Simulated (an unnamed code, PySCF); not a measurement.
Gas-phase reaction 4 R1 + R2 → P1 + P2 + P3 + 2 P4, each structure at its B3LYP-D3(BJ)/def2-TZVP stationary point, reached from a drawn start (curvature not checked).
P1: CH4 (SMILES C), charge 0, multiplicity 1.
R1, H2 (SMILES [H][H]) (charge 0, multiplicity 1):
```tsv
atom	x (Å)	y (Å)	z (Å)
H	0.0000	0.0000	0.3720
H	0.0000	0.0000	-0.3720
```
P2, H2O (SMILES O) (charge 0, multiplicity 1, Z-matrix in Å and degrees):
```
O
H 1 0.9627
H 1 0.9627 2 105.24
```
P3: HF (SMILES F), charge 0, multiplicity 1.
P4: SiH4 (SMILES [SiH4]), charge 0, multiplicity 1.
R2: CH7FOSi2 (SMILES C[SiH](F)O[SiH3]), charge 0, multiplicity 1.

```
level                     reaction energy (kcal/mol)  minus CCSD(T)/cc-pV(T+d)Z
------------------------  --------------------------  -------------------------
HF/cc-pV(D+d)Z                                 43.18                     -21.08
HF/cc-pV(T+d)Z                                 59.28                      -4.99
HF/cc-pV(Q+d)Z                                 59.85                      -4.41
PBE/def2-TZVPP                                 55.74                      -8.52
revPBE/def2-TZVPP                              53.50                     -10.77
revPBE-D3(BJ)/def2-TZVPP                       58.53                      -5.74
r2SCAN-D4/def2-TZVPP                           67.34                       3.07
B3LYP-D4/def2-TZVPP                            64.33                       0.06
wB97X-V/def2-TZVPP                             62.91                      -1.35
wB97M-V/def2-TZVPP                             64.66                       0.39
SCS-MP2/cc-pV(D+d)Z                            52.54                     -11.72
CCSD/cc-pV(D+d)Z                               46.23                     -18.04
CCSD(T)/cc-pV(D+d)Z                            47.81                     -16.46
CCSD(T)/cc-pV(T+d)Z                            64.26                       0.00
```

 The comparison column counts from a level with limits of its own.

P less R. No zero-point or thermal terms. One arrangement of each flexible species, with no search for the lowest.

Cores are frozen in the correlated methods.

The values were computed with the unnamed code; PySCF for the D3/D4 terms. No computed number here is a measurement.
